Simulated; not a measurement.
Ideal-gas functions of CHBFNSe (`FC1=NB[Se]1`) at 298.15 K and 1 bar, from a frequency run at PBE0-D4/def2-TZVP.

Molar mass 135.8 g/mol, point group Cs (symmetry number 1), electronic degeneracy 1, moments of inertia 79.42, 167.122, 246.542 u Å². Harmonic wavenumbers (cm⁻¹, unscaled): 120, 302, 442, 563, 600, 716, 801, 943, 1115, 1226, 1646, 2720.

Use S(trans) = R[1.5 ln M + 2.5 ln T − 1.1517]; rotational temperatures θ = 24.2544 K / I; S(rot) = R[ln(√π/σ · √(T³/θAθBθC)) + 1.5]; for each mode x = 1.438777 ν̃/T, S = R[x/(eˣ − 1) − ln(1 − e⁻ˣ)] and H = RT x/(eˣ − 1); 1 cm⁻¹ = 0.0119627 kJ/mol; R = 8.31446 J/(mol·K).

Task: By hand: the entropy, in J/(mol·K).

Result: Translation 170.1. Rotation: θ = 0.3054, 0.1451, 0.0984 K, giving 110.9. Vibration, mode by mode: 12.97, 5.88, 3.43, 2.17, 1.88, 1.20, 0.86, 0.49, 0.25, 0.16, 0.03, 0.00, in all 29.3. Electronic 0.0. Sum 310.3 J/(mol·K).

Task: By hand: H − E and G − E in kJ/mol, counted from the electronic energy.

Result: Zero-point energy ½ × 11194 × 0.0119627 = 67.0; thermal vibration 5.2; translation, rotation and pV give 4 RT = 9.9. H − E = 82.1 kJ/mol, and G − E = 82.1 − 298.15 × 310.3/1000 = -10.4 kJ/mol.

Vibration gives 9 % of the entropy, 13.0 J/(mol·K) of it from the mode under 150 cm⁻¹: soft modes count most, and the harmonic formula is weakest for them.

Wall-clock times of runs on this molecule (6 atoms): PBE0-D4/def2-TZVP relaxation, 41 s; PBE0-D4/def2-TZVP vibrational analysis, 2.1 min. They ran on 2 threads of Arm Neoverse V1. The hosts were shared, and the program was a development build.
